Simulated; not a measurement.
All-electron atom: No3+ in [Rn] 5f10.5 6d2 7s0.5 (fractional occupations, a model configuration). Calculated with a radial shooting solver on a logarithmic mesh with Libxc functionals: scalar-relativistic Kohn-Sham, PBE, spin-polarised, spherical densities, finite nucleus; open shells are filled with parallel spins first (spin-orbit coupling, left out, can overturn this in heavy ions); Fermi nuclear charge, rms radius 5.9 fm (estimated from 0.836 A^(1/3) + 0.57 fm).

Radial electron density D(r) = 4 pi r^2 rho(r):

r (bohr)  D(r) (e/bohr)  spin D(r)
0.001975          79.08    0.00136
0.002299          90.57    0.00151
0.002698          103.2    0.00165
0.003141          115.3    0.00174
0.003686          127.4    0.00178
0.004291          137.6    0.00174
0.004996          145.8    0.00160
0.005862          151.4    0.00132
0.006825          153.2   0.000913
0.007945          151.5   0.000393
0.009324          146.5  -0.000231
0.01085           140.0  -0.000806
0.01264           134.3   -0.00122
0.01483           132.1   -0.00130
0.01726           136.4  -0.000800
0.0201            148.1   0.000462
0.02358           167.3    0.00284
0.02746           187.4    0.00633
0.03196           202.7     0.0114
0.03751           206.8     0.0194
0.04367           197.5     0.0310
0.05083           180.3     0.0490
0.05965           165.9     0.0786
0.06945           166.4      0.122
0.0815            182.8      0.193
0.09487           200.0      0.301
0.1104            200.9      0.467
0.1296            177.4      0.726
0.1509            146.9       1.03
0.1757            131.9       1.31
0.2061            140.5       1.39
0.24              152.8       1.14
0.2794            144.5      0.602
0.3278            111.0     0.0737
0.3817            76.62     0.0826
0.4443            58.50      0.867
0.5214            55.58       2.33
0.607             54.45       3.73
0.7067            47.28       4.51
0.8293            36.06       4.47
0.9654            26.83       3.85
1.124             20.23       3.08
1.319             14.78       2.44
1.535             10.18       2.05
1.802             6.163       1.77
2.098             3.482       1.48
2.442             1.845       1.11
2.866            0.8874      0.692
3.336            0.4025      0.361
3.884            0.1563      0.150
4.558           0.04498     0.0444
5.306          0.009994    0.00996
6.177          0.001517    0.00152
7.249         0.0001298   0.000130

D(r) has 5 maxima, at r = 0.00682, 0.0363, 0.103, 0.248, 0.547 bohr, and minima at 0.0146, 0.0641, 0.178, 0.509 bohr, inside which lie 1.81, 10.69, 30.25, 63.90 electrons.

Timing: the run behind this took 0.48 s of wall time on one thread (processor not recorded).
